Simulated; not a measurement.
## What each rung costs, and what it gives

Saddle point of C2H4BrF, closed shell (C₂H₄BrF (CC(F)Br) → C₂H₃F (C=CF) + HBr; bonds formed: Br1–H8; bonds broken: Br1–C2, C5–H8), PBE0-D4/def2-TZVP structure:

```xyz
8
angstrom
Br -1.6979 -1.1631 1.3188
C -0.1749 -0.0062 -0.7905
H -0.2827 -0.9918 -1.2298
F -0.9729 0.8766 -1.2804
C 0.7231 0.3337 0.2197
H 0.8565 1.3924 0.4147
H 1.5997 -0.3034 0.2924
H -0.0508 -0.1380 1.0552
```

Barriers are electronic and count from the start structure reached by relaxing down the imaginary mode.

Computed with an electronic-structure code (basis: as named in each row); correlated methods freeze the cores. Filled d shells of the heavier atoms are correlated. The def2 sets are not built for correlating such inner shells, so the correlated values are less sure here. B3LYP uses VWN-RPA correlation. Extrapolation: Hartree–Fock as exp(−7.88 √X), correlation as X^−2.97.

Times are rough, for one single point on 4 threads of a shared host (Arm Neoverse V2).

The estimate by CCSD(T) at an estimated basis limit (MP2 extrapolated from triple and quadruple zeta, plus CCSD(T) − MP2 in triple zeta) is 2.489 eV.

```
      method       basis  time (s)  barrier (eV)  method less estimate
          HF      STO-3G   under 1         5.212                 2.723
      PBE-D4      STO-3G   under 1         3.173                 0.684
       SPW92    def2-SVP   under 1         1.986                -0.503
      PBE-D4    def2-SVP   under 1         1.984                -0.505
    B3LYP-D4       6-31G   under 1         2.226                -0.263
       SPW92  def2-TZVPP   under 1         1.990                -0.499
     PBE0-D4    def2-SVP   under 1         2.273                -0.216
      PBE-D4  def2-TZVPP         1         1.996                -0.493
     BLYP-D4  def2-TZVPP         1         1.926                -0.563
    B3LYP-D4  def2-TZVPP         2         2.155                -0.334
    BHLYP-D4  def2-TZVPP         2         2.415                -0.074
     PBE0-D4  def2-TZVPP         2         2.265                -0.224
CAM-B3LYP-D4  def2-TZVPP         2         2.347                -0.143
   r2SCAN-D4  def2-TZVPP         3         2.107                -0.383
  r2SCAN0-D4  def2-TZVPP         3         2.306                -0.183
  RPA on PBE  def2-TZVPP         3         2.439                -0.050
      B2PLYP  def2-TZVPP         3         2.307                -0.182
     wB97M-V    def2-SVP         4         2.423                -0.067
    PBE-QIDH  def2-TZVPP         4         2.496                 0.006
     CCSD(T)    def2-SVP         4         2.567                 0.078
     wB97X-V  def2-TZVPP         5         2.488                -0.002
      B97M-V  def2-TZVPP         6         2.201                -0.289
     wB97M-V  def2-TZVPP         6         2.391                -0.099
         MP2  def2-QZVPP        12         2.584                 0.095
     CCSD(T)  def2-TZVPP        75         2.524                 0.034
```

All methods are single points on the PBE0-D4 structures.

T1 diagnostic: at most 0.022.
